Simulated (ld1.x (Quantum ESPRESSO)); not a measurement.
**Building the PAW potential for Ra (PBE, scalar-relativistic).**

radium, PAW, made with ld1.x (Quantum ESPRESSO) 7.5 (PBE, scalar-relativistic). Core [Xe] 4f14 5d10, reference 6s2 6p6 6d0 7s2 7p0. Waves: 6s (bound): rcut 2.60, rcutus 3.25 bohr; 7s (bound): rcut 2.60, rcutus 3.25 bohr; 6p (bound): rcut 3.20, rcutus 3.90 bohr; 7p (bound, empty): rcut 3.20, rcutus 3.90 bohr; 6d (bound, empty): rcut 3.55, rcutus 4.60 bohr; 6d channel at 0.85 Ry: rcut 3.55, rcutus 4.60 bohr. Local part: all-electron potential smoothed inside 2.45 bohr (lloc = -1). Core correction: Bessel-smoothed model core inside 2.75 bohr. Augmentation charge: PSQ, radius 1.90 bohr.

All-electron outer shells of the reference configuration (PBE, scalar-relativistic, ld1.x):

| shell | level (eV) | outermost node (bohr) | outermost maximum (bohr) |
| --- | --- | --- | --- |
| 5p | -159.62 | 0.43 | 0.77 |
| 5d | -69.20 | 0.46 | 0.88 |
| 6s | -34.97 | 0.86 | 1.53 |
| 6p | -16.58 | 0.98 | 1.84 |
| 7s | -3.28 | 2.00 | 4.10 |
| 6d | -1.31 | 1.22 | 3.03 |
| 7p | -1.01 | 2.56 | 5.74 |

Question: Does this generation succeed?

Answer: No. ld1.x (Quantum ESPRESSO) 7.5 stopped with "new_paw_hamiltonian: negative rho": the spherical valence density built from the smooth waves and the augmentation charge turned negative at some radius.

The run behind this lasted 0.2 s of wall time on one thread (processor not recorded).
